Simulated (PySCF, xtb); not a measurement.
Ligand exchange on a metal centre used in film growth or etching (Ti CH3-H). Gas-phase values, no solvent.

Quantity: redistribution energy (mixed species minus the weighted end members), in kcal/mol.

Level 1: B3LYP/6-311+G** (LANL2DZ on Ti) // PBE-D3(BJ)/def2-SVP (PySCF)
Level 2: PBE/6-31G* (LANL2DZ on Ti) // PBE-D3(BJ)/def2-SVP (PySCF)
Level 3: SVWN5/6-31G* (LANL2DZ on Ti) // PBE-D3(BJ)/def2-SVP (PySCF)
Level 4: GFN2-xTB (xtb)

| species | level 1 | level 2 | level 3 | level 4 |
|---|---|---|---|---|
| 3 of 4 CH3 replaced by H: [Ti(CH3)(H)3] | -2.59 | -3.61 | -4.49 | -1.99 |
| 1 of 4 CH3 replaced by H: [Ti(CH3)3(H)] | -2.40 | -3.21 | -4.10 | 0.05 |
